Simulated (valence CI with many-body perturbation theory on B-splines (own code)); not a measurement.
# From CI to CI+MBPT in Ac66+

Calculated by relativistic CI+MBPT: five valence electrons over a frozen Dirac-Fock core [Ar], a basis of 7 s, 7 p, 8 d, 6 f, 4 g, 1 h functions for each j, with the one-electron correlation potential Σ1 (screened to all orders), the two-electron term Σ2, the three-electron term Σ3, Breit, model QED; selected single and double excitations, second order for the rest (own B-spline code, finite nucleus).

The last digits are not significant, and no measured levels were compared; by estimate large intervals hold to a few tenths of a per cent, small ones and those within an open d or f shell to about a per cent. The list stops below the first excitations out of the core. Only levels of the ground parity were solved; by the run's estimate the other parity begins above the list, which can be wrong where configurations are misplaced.

Each rung adds one term. CI alone is the Dirac-Coulomb CI over the frozen core; QED comes last and gives the full result, which names the levels. Energies are above (3d3/2^4 3d5/2) J=5/2 on the same rung, in eV.

Levels are named by their leading jj configuration (3d3/2^4 stands for four electrons in 3d with j = 3/2), which in mixed levels can hold well under half, so a name can repeat and another be missing. Letters in brackets count levels of one name in rising energy.

```tsv
Level	CI alone	Σ1	Σ2	Σ3	Breit	QED	Full
(3d3/2^3 3d5/2^2) J=5/2 [a]	155.78	+0.423	+1.014	+0.213	-3.193	+0.431	154.66
(3d3/2^3 3d5/2^2) J=7/2 [a]	170.98	+0.426	+0.802	+0.156	-4.600	+0.429	168.19
(3d3/2^3 3d5/2^2) J=11/2	174.13	+0.427	+1.213	-0.023	-7.461	+0.428	168.72
(3d3/2^3 3d5/2^2) J=3/2 [a]	172.87	+0.427	+0.531	+0.054	-2.827	+0.428	171.49
(3d3/2^3 3d5/2^2) J=9/2	181.04	+0.431	+0.794	+0.099	-5.785	+0.430	177.01
(3d3/2^3 3d5/2^2) J=5/2 [b]	185.87	+0.433	+0.301	+0.227	-4.519	+0.431	182.74
(3d3/2^3 3d5/2^2) J=7/2 [b]	191.26	+0.434	+0.363	0.000	-4.664	+0.430	187.82
(3d3/2^3 3d5/2^2) J=1/2	191.91	+0.440	+0.062	+0.183	-3.265	+0.436	189.77
(3d3/2^3 3d5/2^2) J=3/2 [b]	214.68	+0.448	-0.225	+0.123	-2.495	+0.436	212.97
```

The middle columns are the shifts that each term adds.

Q: How does the ionisation energy move along the ladder, and which term matters most?

A: CI alone 7588.1, + Σ1 7590.3, + Σ2 7601.7, + Σ3 7601.9, + Breit 7597.6, + QED 7597.6 eV. The largest step is Σ2, 11.4 eV. NIST lists 7600 ± 40 eV (theoretical).

The run behind this needed 90 s (wall time) on one thread of Intel Xeon Platinum 8488C (Sapphire Rapids). The host was shared with other jobs.
